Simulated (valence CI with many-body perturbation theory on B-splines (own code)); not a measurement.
## Cn71+: calculated level list

Level of theory: configuration interaction combined with many-body perturbation theory (CI+MBPT): five valence electrons over a frozen Dirac-Fock core [Kr], a basis of 7 s, 7 p, 8 d, 6 f, 4 g, 1 h functions for each j, with the one-electron correlation potential Σ1, the two-electron term Σ2, the three-electron term Σ3, Breit, model QED; selected CI, second order for the rest, scaled by the run's own slope (own B-spline code, finite nucleus).

The last digits are not significant, and no measured levels were compared; by estimate large intervals hold to a few tenths of a per cent, small ones and those within an open d or f shell to about a per cent. The list stops below the first excitations out of the core. Only levels of the ground parity were solved; by the run's estimate the other parity begins above the list, which can be wrong where configurations are misplaced. The start configuration was taken from a lighter ion of the sequence.

Levels 1 to 10 of 10, with energies above the lowest level, (4d3/2^4 4d5/2) J=5/2. "Leading %" is the weight of the configuration and term that name the level; weights of strongly mixed levels are sums over their largest components and can fall short, so below about 35 % the name and the second component can differ from the true leading terms, or belong to a minority configuration. In the jj column 3d3/2^4 stands for four electrons in 3d with j = 3/2. Lifetimes count E1, E2, E3, M1 and M2 decay at the calculated energies, and are blank where another channel may lead or the interval is too uncertain; long ones can be off by a factor of two.

```tsv
No.	Configuration	Term	J	E (cm⁻¹)	Leading %	g	Lifetime	Leading jj
1	4d5	2D	5/2	0	29	1.210		4d3/2^4 4d5/2 (100 %)
2	4d5	6S	5/2	1188300	27	1.306	21.6 ns	4d3/2^3 4d5/2^2 (99 %)
3	4d5	4G	7/2	1249800	28	1.168	50.7 ns	4d3/2^3 4d5/2^2 (100 %)
4	4d5	2H	11/2	1261000	48	1.083		4d3/2^3 4d5/2^2 (100 %)
5	4d5	4D	3/2	1261500	36	1.095	25.5 ns	4d3/2^3 4d5/2^2 (100 %)
6	4d5	2G	9/2	1292200	39	1.122	21.8 μs	4d3/2^3 4d5/2^2 (100 %)
7	4d5	2D	5/2	1315700	43	1.114	2.00 μs	4d3/2^3 4d5/2^2 (99 %)
8	4d5	2F	7/2	1336800	39	1.048	1.28 μs	4d3/2^3 4d5/2^2 (100 %)
9	4d5	2S	1/2	1346700	38	1.665	7.09 μs	4d3/2^3 4d5/2^2 (99 %)
10	4d5	2D	3/2	1448500	68	0.813	508 ns	4d3/2^3 4d5/2^2 (99 %)
```

The ionisation energy to 4d4 3P_0 of the next ion comes out as 5328.6 eV. All 10 levels together are meant to be complete up to 2052300 cm⁻¹.

The calculation behind this took 62 s of wall time on one thread of Arm Neoverse V2. The host was shared with other jobs.
